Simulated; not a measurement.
One composition, many first guesses: [BH5N]+, drawn as B[NH3+]. Multiplicity 1 throughout.

Atoms are numbered as in this geometry, which each start damages in one way:

```xyz
7

B      0.8621     0.0726     0.0030
N     -0.6383    -0.0786    -0.0150
H      1.5248    -0.8844    -0.0074
H      1.2868     1.1556     0.0361
H     -1.0155     0.2546     0.8830
H     -0.9606    -1.0426    -0.1636
H     -1.0592     0.5229    -0.7361
```
Charge +1, spin multiplicity 1.

Level of theory: PBE/def2-TZVP, restricted.

```csv
,start,first stationary point,final structure,point group,ΔE (kcal/mol)
A,bond N2-H7 stretched by 0.9 A,minimum,same bonds,Cs,0.0
B,all coordinates scaled by 1.25,minimum,same bonds,Cs,0.0
C,all coordinates scaled by 0.88,minimum,same bonds; same conformation as B,C1,0.0
```

Rotation about the B-N bond is nearly free (lowest mode about 40 cm-1). Start C stopped slightly short of the Cs structure along this torsion, so its C1 label does not mark a separate minimum.

ΔE is the electronic energy of the final structure above the lowest one found. Bonds are judged by distance (1.2 times the sum of covalent radii, 1.32 for bridging hydrogen, 1.5 where pieces are held stiffly; atoms across a flat four-ring of two O, N, S or halogen bridges, and doubly bridged s-block atoms, are not joined). A few starts can't show that the lowest structure is among them.
